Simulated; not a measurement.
`F[SiH2]C1C[SiH2]1` + `C[SiH2]C=O` → `O=C[SiH2][SiH2]F` + `CC1C[SiH2]1`  (redistribution)

Computed with an electronic-structure code on PBE0-D4/def2-TZVP structures; ΔE is electronic, products minus reactants. CCSD(T)/CBS is the MP2 limit (def2-TZVPP, def2-QZVPP) plus CCSD(T) − MP2 in def2-TZVPP, frozen cores. Functionals use def2-TZVPP. B3LYP here is the variant with VWN-RPA as its local correlation; programs differ in this. Each species was taken in one conformer, which may not be the lowest.

```json
{"level": "ωB97X-V", "ΔE (kJ/mol)": "72.8"}
{"level": "PBE0", "ΔE (kJ/mol)": "67.5"}
{"level": "B3LYP", "ΔE (kJ/mol)": "70.9"}
{"level": "HF/def2-TZVPP", "ΔE (kJ/mol)": "78.8"}
{"level": "MP2/def2-TZVPP", "ΔE (kJ/mol)": "84.4"}
{"level": "CCSD/def2-TZVPP", "ΔE (kJ/mol)": "75.9"}
{"level": "HF/def2-QZVPP", "ΔE (kJ/mol)": "79.7"}
{"level": "SCS-MP2/def2-QZVPP", "ΔE (kJ/mol)": "82.1"}
```

Q: What does CCSD(T)/CBS give? (Best estimate.)

A: The calculation gave: +77.3 kJ/mol. The listed levels differ from it by -4.5, -9.8, -6.4, 1.5, 7.1, -1.4, 2.4, 4.8 kJ/mol.

Largest T1 diagnostic among the species: 0.015.

From PBE to PBE0 (25 % exact exchange), in def2-TZVPP and without D4, ΔE moves by +5.5 kJ/mol.

CCSD(T)/CBS has its own doubt, a few kJ/mol and more with outer-core shells, so smaller differences from it don't rank the levels.

Wall times of runs on species here (10 to 12 atoms): PBE0-D4/def2-TZVPP single point (4 runs), 2.8 to 4.5 s each on 2 to 4 threads; PBE0-D4/def2-TZVP vibrational analysis (2 runs), 2.4 to 3.8 min each on 2 threads. They ran on Arm Neoverse V1 or Arm Neoverse V2. The hosts were shared with other jobs. The program was a development build.
